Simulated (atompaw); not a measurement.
**Ag: PAW (atompaw) pseudisation with PBEsol, scalar-relativistic reference atom.**

Input for atompaw 4.2.0.5:

```
Ag 47
GGA-PBESOL scalarrelativistic loggrid 1500 logderivrange -9 5 351
5 5 4 0 0 0
5 0 0
5 1 1
0 0 0
c
c
c
v
v
c
c
v
v
c
v
2
2.00 1.85 1.90 1.40
n
n
y
2.5
n
bloechl sinc
3 0 vpsmatchnc
PWSCFOUT
UPFDX 0.0125d0 UPFXMIN -7.d0 UPFZMESH 47.d0
END
```

Command:

```bash
atompaw < Ag.input > Ag.log
```

Resulting log (summary file):

```
Completed calculations for Ag (AE)

 Exchange-correlation type: GGA, Perdew-Burke-Ernzerhof modified (PBEsol)

 Radial integration grid is logarithmic
 r0 =   1.8425370E-04 h =   8.6599239E-03   n =      1500 rmax =   8.0000000E+01

 Scalar relativistic calculation

 AEatom converged in  46 iterations
   nz     =  47.00
   delta  =       1.466205793201E-14

 All Electron Orbital energies:
  n  l      occupancy      energy
  1  0      2.0000000E+00 -1.8608611E+03
  2  0      2.0000000E+00 -2.7412326E+02
  3  0      2.0000000E+00 -5.0354189E+01
  4  0      2.0000000E+00 -7.1296167E+00
  5  0      0.0000000E+00 -4.2472337E-01
  2  1      6.0000000E+00 -2.4594013E+02
  3  1      6.0000000E+00 -4.1099058E+01
  4  1      6.0000000E+00 -4.4515090E+00
  5  1      1.0000000E+00 -1.2342114E-01
  3  2      1.0000000E+01 -2.6492731E+01
  4  2      1.0000000E+01 -6.9493672E-01

 Total energy
   Total                    :   -10626.71837332316682

 ---
 Completed calculations for Ag (SC)

 Exchange-correlation type: GGA, Perdew-Burke-Ernzerhof modified (PBEsol)

 Radial integration grid is logarithmic
 r0 =   1.8425370E-04 h =   8.6599239E-03   n =      1500 rmax =   8.0000000E+01

 Scalar relativistic calculation

 SCatom converged in   5 iterations
   nz     =  47.00
   delta  =       2.236352282087E-14

 Valence Electron Orbital energies:
  n  l      occupancy      energy
   4  0      2.0000000E+00 -7.1296167E+00
   5  0      0.0000000E+00 -4.2472337E-01
   4  1      6.0000000E+00 -4.4515090E+00
   5  1      1.0000000E+00 -1.2342114E-01
   4  2      1.0000000E+01 -6.9493671E-01

 Total energy
   Total                    :   -10626.71837329222762
   Valence                  :     -551.80307737773410

 PAW parameters:
       lmax =            2
         rc =    2.0167149645268041
        irc =         1075
   rc_shape =    1.8654889902850436
    rc_vloc =    1.9145938598237779
    rc_core =    1.4017382181869147
   Vloc: VPS match (norm-conservation) with l= 3;e=   0.0000E+00
   Projector type: Bloechl + Gram-Schmidt ortho.
   Sinc^2 compensation charge shape zeroed at   1.8655E+00

 Number of basis functions     6
 No.   n  nodes  l      Energy         Cp coeff         Occ
  1    4    3    0   -0.7129617E+01 -0.2166967E+02  0.2000000E+01
  2    5    4    0   -0.4247234E+00 -0.2469912E+02  0.0000000E+00
  3    4    2    1   -0.4451509E+01 -0.1206095E+02  0.6000000E+01
  4    5    3    1   -0.1234211E+00 -0.1518295E+02  0.1000000E+01
  5    4    1    2   -0.6949367E+00 -0.4797131E+01  0.1000000E+02
  6  999    2    2    0.2500000E+01 -0.6082837E+01  0.0000000E+00

 Eigenvalues of overlap operator (in the basis of projectors):
    1        1.24799892E-02
    2        1.60728853E-01
    3        4.43129014E-01
    4        1.58111993E+00
    5        1.26484431E+01
    6        1.68717861E+01

 Orbital leakage outside PAW augmentation regions
   orb  is_core?  %out_of_sphere
   1 0    T           0.00
   2 0    T           0.00
   3 0    T           0.00
   4 0    F           0.40
   5 0    F          81.99
   2 1    T           0.00
   3 1    T           0.00
   4 1    F           1.37
   5 1    F          95.83
   3 2    T           0.00
   4 2    F          15.32

 Summary of PAW energies
   Total valence energy     :   -551.80309148613867
   Smooth energy            :   -867.00043225498973
   One center               :    315.19734076885106
   Smooth kinetic           :    352.61589394151207
   Vloc energy              :  -1197.80877652269282
   Smooth exch-corr         :   -129.96089267424796
   One-center xc            :   -162.95363579583338

  Detected negative values for pseudo core + nhat
    which may cause trouble
  Please try reducing rc_core and or adjusting compensation charge shape
```

The run took about 14 s on one core of a shared server CPU.
